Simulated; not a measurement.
All-electron atom: Po11+ in [Xe] 4f14 5d5. Calculated with a radial shooting solver on a logarithmic mesh with Libxc functionals: non-relativistic Kohn-Sham, LB94 model potential, spin-polarised, spherical densities, point nucleus; open shells are filled with parallel spins first (spin-orbit coupling, left out, can overturn this in heavy ions); relativity is left out, which matters for an element this heavy.

Radial electron density D(r) = 4 pi r^2 rho(r):

```
   r/bohr * D(r) (the largest magnitude, 153, reaches the edge; | marks zero)
 0.001624 |   *
 0.001875 |    *
 0.002165 |     *
 0.002501 |       *
 0.002888 |         *
 0.003336 |           *
 0.003852 |              *
 0.004449 |                 *
 0.005138 |                     *
 0.005934 |                        *
 0.006853 |                            *
 0.007914 |                               *
 0.009067 |                                  *
  0.01047 |                                    *
  0.01209 |                                      *
  0.01397 |                                      *
  0.01613 |                                     *
  0.01863 |                                    *
  0.02151 |                                   *
  0.02484 |                                   *
  0.02869 |                                     *
  0.03314 |                                         *
  0.03827 |                                             *
   0.0442 |                                                  *
  0.05104 |                                                      *
  0.05848 |                                                      *
  0.06753 |                                                   *
  0.07799 |                                                *
  0.09007 |                                             *
    0.104 |                                              *
   0.1201 |                                                 *
   0.1387 |                                                   *
   0.1602 |                                                 *
   0.1851 |                                           *
   0.2137 |                                   *
   0.2468 |                               *
    0.285 |                                *
   0.3292 |                                   *
   0.3771 |                                   *
   0.4356 |                             *
    0.503 |                     *
   0.5809 |             *
   0.6709 |          *
   0.7748 |        *
   0.8948 |       *
    1.033 |     *
    1.193 |   *
    1.378 | *
    1.592 |*
    1.838 *
    2.106 *
    2.432 *
    2.809 *
    3.244 *
```

D(r) has 4 maxima, at r = 0.0135, 0.0553, 0.141, 0.351 bohr, and minima at 0.0231, 0.0938, 0.255 bohr, inside which lie 1.92, 11.44, 30.84 electrons.

Timing: the calculation behind this needed 0.18 s of wall time on one thread (processor not recorded).
